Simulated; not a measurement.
Polarisabilities and homonuclear dispersion coefficients (atomic units). Method: scalar-relativistic Kohn-Sham, LB94 model potential, spin-polarised, spherical densities, finite nucleus; open shells are filled with parallel spins first (spin-orbit coupling, left out, can overturn this in heavy ions); Fermi nuclear charge, rms radius of each element as measured or else 0.836 A^(1/3) + 0.57 fm; computed with a radial shooting solver on a logarithmic mesh with Libxc functionals. Response by self-consistent Sternheimer equations with the Hartree and adiabatic LDA kernel, the relativistic mass of each level held fixed and spin-orbit coupling left out. For heavy and open-shell atoms this level of theory can miss by tens of per cent. "Uncoupled" leaves out the induced potential. Quadrupole and octupole values are given only where no p, d or f shell is open.

species,configuration,alpha1 (bohr^3),"alpha1, uncoupled",C6,recommended alpha1
Te,[Kr] 4d10 5s2 5p4,36.63,57.94,390.2,38 +/- 4
Dy3+,[Xe] 4f9,5.219,9.855,28.17,-
Fm3+,[Rn] 5f11,6.709,14.66,47.20,-
Ho,[Xe] 4f11 6s2,109.3,194.7,1404,165 +/- 10
F,[He] 2s2 2p5,3.543,4.174,9.256,3.74 +/- 0.08
Tc,[Kr] 4d5 5s2,61.00,118.8,639.7,79 +/- 10
Cl,[Ne] 3s2 3p5,14.94,22.74,94.37,14.6 +/- 0.1

Recommended values: Schwerdtfeger and Nagle, table of static dipole polarisabilities (2023 update), measured or computed.

Timing: 7 timed runs behind this needed 0.24 to 3.3 s of wall time each (median 1.1 s), on one thread (processor not recorded).
